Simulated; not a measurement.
# Worked example: the enthalpy of C3H7I + CH2I2 → C3H6I2 + CH3I

Species: C3H7I (2-iodopropane) `CC(C)I`, singlet; CH2I2 `ICI`, singlet; C3H6I2 (1,2-diiodopropane) `CC(I)CI`, singlet; CH3I (methyl iodide) `CI`, singlet. The partners trade H for I; both sit on C, so the bond types are kept.

Shapes, held fixed at every level: PBE0-D4/def2-TZVP. Flexible molecules stand in one conformer, not always the lowest. Programs: an electronic-structure code. The zero-point and thermal terms to 298 K, harmonic and unscaled (PBE0-D4/def2-TZVP), stand in the table.

At CCSD(T)/def2-TZVPP; 1 Eh = 2625.50 kJ/mol:

| species | energy (Eh) | H(298 K) − E (kJ/mol) | tabulated ΔfH (kJ/mol) |
| --- | --- | --- | --- |
| C3H7I | -415.460775 | 263.1 | -40.3 |
| CH2I2 | -633.508921 | 84.7 | +119.5 |
| C3H6I2 | -712.003166 | 241.2 | +35.6 |
| CH3I | -336.975382 | 107.0 | +15.0 |

Question: Work out the reaction enthalpy at 298 K from the calculation and from the table of heats.

Answer: 
1. Electronic: (-712.003166) + (-336.975382) − [(-415.460775) + (-633.508921)] = -0.008852 Eh = -23.2 kJ/mol.
2. Zero-point and thermal: (241.2) + (107.0) − [(263.1) + (84.7)] = +0.4 kJ/mol.
3. Computed ΔH = -22.8 kJ/mol.
4. From the heats of formation (Active Thermochemical Tables, CRC Handbook of Chemistry and Physics): (35.6) + (15.0) − [(-40.3) + (119.5)] = -28.6 kJ/mol.
5. Computed less tabulated: +5.8 kJ/mol. Tabulated heats carry uncertainties of their own. The tabulated value of CH2I2 is in doubt (older tables, estimates, or at odds with other calculations) and kept here.

For atoms past krypton def2 sets carry core potentials with scalar relativity. Outer-core shells of I are correlated, in sets that cover them unevenly.

Time and hardware: 8 timed runs behind this (inputs of 5 to 11 atoms) took 5.5 s to 2.6 min of wall time each (median 36 s), on 2 to 4 threads of various AMD EPYC and Arm Neoverse processors (where recorded), plus one NVIDIA H100 GPU for 2 of the runs. Some hosts and some GPUs were shared with other jobs. The program was a development build.
